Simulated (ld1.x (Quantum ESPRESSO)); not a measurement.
# Scattering properties, ultrasoft potential for Sr (Z = 38)

Sr (Z = 38), ultrasoft, made with ld1.x (Quantum ESPRESSO) 7.5 (LDA (PZ), scalar-relativistic). Core [Ar] 3d10, reference 4s2 4p6 4d0 5s1.5 5p0.5. Waves: 4s (bound): rcut 1.90, rcutus 2.60 bohr; 5s (bound): rcut 1.90, rcutus 2.60 bohr; 4p (bound): rcut 2.75, rcutus 3.05 bohr; 5p (bound): rcut 2.75, rcutus 3.05 bohr; 4d (bound, empty): rcut 3.35, rcutus 3.85 bohr; 4d channel at 0.75 Ry: rcut 3.35, rcutus 3.85 bohr; 4f channel at -0.15 Ry: rcut 2.75, rcutus 3.45 bohr; 4f channel at 0.55 Ry: rcut 2.75, rcutus 3.45 bohr. Local part: all-electron potential smoothed inside 2.90 bohr (lloc = -2). Core correction: a·sin(br)/r model core inside 2.35 bohr. Augmentation charge: built from norm-conserving waves at rcut, not smoothed further.

The phase is arctan(r·u′/u) with u = r·R(r), unwrapped; energies in Ry, scanned from -5 to 5 Ry. A pole is an energy at which the radial function vanishes at the test radius. The pseudo phase is shifted by a multiple of π to meet the all-electron one at the reference energy, and phase errors are pseudo minus all-electron; the curves can meet again beyond the range given. Levels narrower than the energy grid can be missing from the lists of poles.

```json
{"channel": "s", "radius (bohr)": "4.18", "reference energy (Ry)": "-0.29", "poles, all-electron": "0.38, 3.70", "poles, pseudo": "-2.49, 1.03, 3.05", "unbroken range about the reference energy with phases within 0.05 rad": "not even at the reference energy", "phase error 1 Ry above the reference energy (rad)": "+0.172"}
{"channel": "p", "radius (bohr)": "4.18", "reference energy (Ry)": "-0.12", "poles, all-electron": "-1.72, 0.97, 4.43", "poles, pseudo": "-1.23, 2.42", "unbroken range about the reference energy with phases within 0.05 rad": "not even at the reference energy", "phase error 1 Ry above the reference energy (rad)": "+0.374"}
{"channel": "d", "radius (bohr)": "4.18", "reference energy (Ry)": "-0.14", "poles, all-electron": "0.07, 2.20", "poles, pseudo": "0.37", "unbroken range about the reference energy with phases within 0.05 rad": "not even at the reference energy", "phase error 1 Ry above the reference energy (rad)": "-2.210"}
{"channel": "f", "radius (bohr)": "4.18", "reference energy (Ry)": "-0.15", "poles, all-electron": "1.48, 3.78", "poles, pseudo": "1.66, 4.45", "unbroken range about the reference energy with phases within 0.05 rad": "below 0.2", "phase error 1 Ry above the reference energy (rad)": "+0.368"}
```

A Bessel basis up to 400 Ry misses an occupied level by 1.86 Ry, so cutoffs and ghosts were not judged. The potential misses its own reference levels by up to 7.6 eV, so it is not fit for use.

Phases in the d channel:

```csv
E (Ry),all-electron,pseudo
-5.00,1.463,-1.678
-4.74,1.460,-1.680
-4.48,1.457,-1.683
-4.22,1.453,-1.687
-3.96,1.449,-1.690
-3.70,1.445,-1.694
-3.44,1.440,-1.699
-3.18,1.435,-1.704
-2.92,1.429,-1.709
-2.66,1.421,-1.715
-2.40,1.413,-1.722
-2.14,1.403,-1.731
-1.88,1.391,-1.740
-1.62,1.376,-1.752
-1.36,1.356,-1.768
-1.10,1.328,-1.788
-0.84,1.284,-1.817
-0.58,1.197,-1.864
-0.32,0.871,-1.969
-0.06,-1.297,-2.494
0.20,-1.696,-4.496
0.46,-1.880,-4.763
0.72,-2.209,-4.858
0.98,-3.388,-4.927
1.24,-4.283,-5.000
1.50,-4.517,-5.100
1.76,-4.619,-5.276
2.02,-4.680,-5.575
2.28,-4.726,-6.242
2.54,-4.768,-6.960
2.80,-4.813,-7.324
3.06,-4.872,-7.499
3.32,-4.973,-7.596
3.58,-5.233,-7.658
3.84,-6.419,-7.701
4.10,-7.410,-7.732
4.36,-7.628,-7.757
4.62,-7.716,-7.776
4.88,-7.765,-7.793
```

Timing: the calculation behind this took 2.4 s of wall time on one thread (processor not recorded).
